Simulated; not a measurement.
Reactions of `C#[C][Zr]([OH])([OH])[OH]`.

Isolated molecules relaxed with PBE0-D4/def2-TZVP; ΔE leaves out vibrations. CCSD(T)/CBS adds triple-zeta CCSD(T) − MP2 to the extrapolated MP2 energy (def2 sets, frozen cores). This one scheme is used for every species. Functionals use def2-TZVPP. def2 core potentials past Kr. For Br, Se, Sn, Zr outer-core shells are correlated without core-valence functions, which leaves a few kJ/mol of doubt a bond. Scalar relativity is left out up to krypton. One conformer a species, not always the lowest.

```csv
reaction,PBE-D4 (kcal/mol),B2PLYP (kcal/mol),MP2/CBS(def2) (kcal/mol),CCSD/CBS(def2) (kcal/mol),CCSD(T)/CBS(def2) (kcal/mol)
`C#[C][Zr]([OH])([OH])[OH]` + `[CH3][SnH]([F])[SH]` → `[OH][Zr]([OH])([OH])[SH]` + `C#[C][SnH]([CH3])[F]`,-2.0,-3.0,-3.7,-3.3,-3.4
`C#[C][Zr]([OH])([OH])[OH]` + H–F → `[OH][Zr]([OH])([OH])[F]` + acetylene,-34.6,-35.7,-33.1,-34.5,-33.6
`C#[C][Zr]([OH])([OH])[OH]` + CH₃NH₂ → `C[NH][Zr]([OH])([OH])[OH]` + acetylene,-5.4,-4.7,-5.6,-5.2,-5.3
`C#[C][Zr]([OH])([OH])[OH]` + HCl → `C#[C][Zr]([OH])([OH])[Cl]` + H₂O,-9.3,-8.7,-10.3,-9.2,-9.5
`C#[C][Zr]([OH])([OH])[OH]` + `O=C[SiH](O)CF` → `C#[C][Zr]([OH])([OH])[F]` + `O=C[SiH](O)CO`,-14.5,-12.8,-13.0,-12.4,-12.8
`C#[C][Zr]([OH])([OH])[OH]` + HBr → `[OH][Zr]([OH])([OH])[Br]` + acetylene,-31.7,-33.0,-34.3,-33.6,-33.1
`C#[C][Zr]([OH])([OH])[OH]` + H₂S → `[OH][Zr]([OH])([OH])[SH]` + acetylene,-15.3,-14.6,-15.8,-14.9,-15.0
`C#[C][Zr]([OH])([OH])[OH]` + H–F → `C#[C][Zr]([OH])([OH])[F]` + H₂O,-13.2,-12.6,-10.8,-11.6,-11.5
`C#[C][Zr]([OH])([OH])[OH]` + `C[Se][SiH2]O` → `C[Se][Zr]([OH])([OH])[OH]` + `C#C[SiH2]O`,-8.9,-10.0,-10.3,-9.4,-9.6
```

Largest T1 diagnostic: 0.017, for `C#[C][Zr]([OH])([OH])[F]`.

Wall times of runs on species here (2 to 13 atoms): PBE-D4/def2-TZVPP single point (21 runs), 0.2 to 10 s each on 2 to 8 threads, plus one NVIDIA H100 GPU for one of the runs; PBE0-D4/def2-TZVP vibrational analysis (17 runs), 0.8 s to 3.1 min each on 2 to 8 threads, plus one NVIDIA H100 GPU for one of the runs. They ran on various AMD EPYC, Arm Neoverse and Intel Xeon processors (where recorded). Some hosts and some GPUs were shared with other jobs. The program was a development build.
